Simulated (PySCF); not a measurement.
# Spinor energies of Ac⁷⁰⁺ (actinium, charge +70)

Start: [Ar] 3d1; 3d3/2 filled at m_j = +3/2. Calculated with PySCF 2.14 in an uncontracted even-tempered set (15 s from 25 bohr⁻², ratio 2.8; 13 p from 33 bohr⁻², ratio 2.8; 8 d from 33 bohr⁻², ratio 2.8; 3 f from 100 bohr⁻², ratio 3): generalised Hartree-Fock with the X2C-1e Hamiltonian and a Gaussian nucleus; one run each with spin-orbit coupling (SO) switched off, then screened by Boettger's factors.

| spinor shell | electrons | ε, spin-free (eV) | ε, screened SO (eV) | weight of nominal j (screened SO) | rms radius, screened SO (bohr) |
| --- | --- | --- | --- | --- | --- |
| 1s1/2 | 2 | -113192.1 | -113128.5 | 1.000 | 0.0161 |
| 2s1/2 | 2 | -25607.3 | -25586.4 | 1.000 | 0.0644 |
| 2p1/2 | 2 | -22458.0 | -24878.8 | 1.000 | 0.0541 |
| 2p3/2 | 4 | -22458.0 | -21570.4 | 1.000 | 0.0629 |
| 3s1/2 | 2 | -9969.5 | -9963.0 | 1.000 | 0.159 |
| 3p1/2 | 2 | -9045.9 | -9682.6 | 1.000 | 0.150 |
| 3p3/2 | 4 | -9045.9 | -8805.8 | 1.000 | 0.166 |
| 3d3/2 | 1 | -8383.0 | -8492.6 | 1.000 | 0.140 |

| quantity | spin-free | screened SO |
| --- | --- | --- |
| E (hartree) | -19995.19030 | -20063.37538 |
| M_J | 3/2 | 3/2 |
| ⟨J²⟩ | 3.978 | 3.750 |
| ⟨L²⟩ | 6.000 | 6.134 |
| ⟨S²⟩ | 0.750 | 0.884 |

Each row is a mean over spinors that exchange with the open shell spreads, by up to 33.169 eV (3p1/2).

Breit and QED terms are absent; they matter most for the inner s and p1/2 levels.

Densities and radii are taken from the X2C orbitals without a picture-change correction, which distorts them close to the nucleus.

Without spin-orbit coupling the j labels of p, d and f shells carry no meaning; the spin-free column gives the mean over the occupied spinors of each nl shell, and its ⟨J²⟩ belongs to a mixture of degenerate components.
